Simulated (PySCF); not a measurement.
technetium atom (Tc), sextet (core potentials on Tc).

PySCF was given this input:
```python
from pyscf import gto, scf, dft

mol = gto.M(
    atom='''
Tc    0.00000000    0.00000000    0.00000000
''',
    basis='def2-sv(p)',
    ecp={'Tc': 'def2-sv(p)'},
    spin=5,
    verbose=4,
)

mf = dft.UKS(mol)
mf.xc = 'b3lyp'
mf = mf.density_fit(auxbasis='def2-universal-jkfit')
mf.kernel()
```

Question: Predict the number of basis functions from DF-B3LYP/def2-SV(P) (PySCF).

Answer: 24

Question: What is the computed HOMO energy (DF-B3LYP/def2-SV(P))?

Answer: -4.87 eV

Question: Predict the <S^2> from DF-B3LYP/def2-SV(P).

Answer: 8.760

Question: Estimate the total energy that DF-B3LYP/def2-SV(P) returns for this input.

Answer: -80.7108 Eh

These values belong to the state on which the SCF converged, which isn't shown to be the lowest.
